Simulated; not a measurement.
**Reading a saddle point**

A first-order saddle point of CH₇BO₂, singlet, PBE0-D4/def2-TZVP, with one imaginary mode of 1268i cm⁻¹:

B1  (0.465, 0.061, -0.312)
H2  (0.919, -1.145, -0.690)
O3  (0.109, 0.665, -1.533)
O4  (1.333, 0.652, 0.626)
H5  (0.045, -1.131, -0.094)
C6  (-0.965, -0.408, 0.633)
H7  (-0.276, 1.532, -1.390)
H8  (2.160, 0.911, 0.217)
H9  (-1.821, -0.753, 0.053)
H10  (-1.137, 0.623, 0.953)
H11  (-0.832, -1.007, 1.536)
(Å)

Basis: def2-TZVPP and def2-QZVPP; cores frozen in the correlated methods. Extrapolation: Hartree–Fock as exp(−7.88 √X), correlation as X^−2.97.

Problem. Which contacts change along the imaginary mode, and what lies on either side? (Judge from chemistry; the calculation decides.)

Solution. The calculation gives: The step is BH₃O₂ ([OH][BH][OH]) + CH₄ → CH₅BO₂ ([CH3][B]([OH])[OH]) + H₂, with the molecules in contact on both sides. Shortening one way: B1–C6, H2–H5; lengthening the same way: B1–H2, H5–C6.
| pair | one side (Å) | saddle (Å) | other side (Å) |
| --- | --- | --- | --- |
| B1–C6 | 3.59 | 1.78 | 1.57 |
| H2–H5 | 3.35 | 1.06 | 0.75 |
| B1–H2 | 1.20 | 1.34 | 4.21 |
| H5–C6 | 1.09 | 1.44 | 3.62 |

Problem. Which side is lower, and how far does the saddle lie above each? (Judge from chemistry; the value comes from the calculation.)

Solution. The calculation gives: The side with B1–H2, H5–C6 short is lower by 22.1 kJ/mol; the saddle lies 263.6 kJ/mol above it and 241.5 kJ/mol above the other (CCSD(T) at an estimated basis limit (MP2 extrapolated from triple and quadruple zeta, plus CCSD(T) − MP2 in triple zeta); electronic energies).

The T1 diagnostic stays at or below 0.012. The start structure is not quite a true minimum (one mode of 38i cm⁻¹).

Labels in which every atom is bracketed show which atoms are joined, not bond orders.

For scale, one of the runs: CCSD(T)/def2-TZVPP, 222 basis functions, launched by `dft run in.yaml --threads 4 --pin off --events-out ev --progress --plain --max-ram 9574MiB`. Hardware: 4 CPU threads of an Arm Neoverse V1, shared host. Wall time 72 s; peak host memory 3.8 GiB.
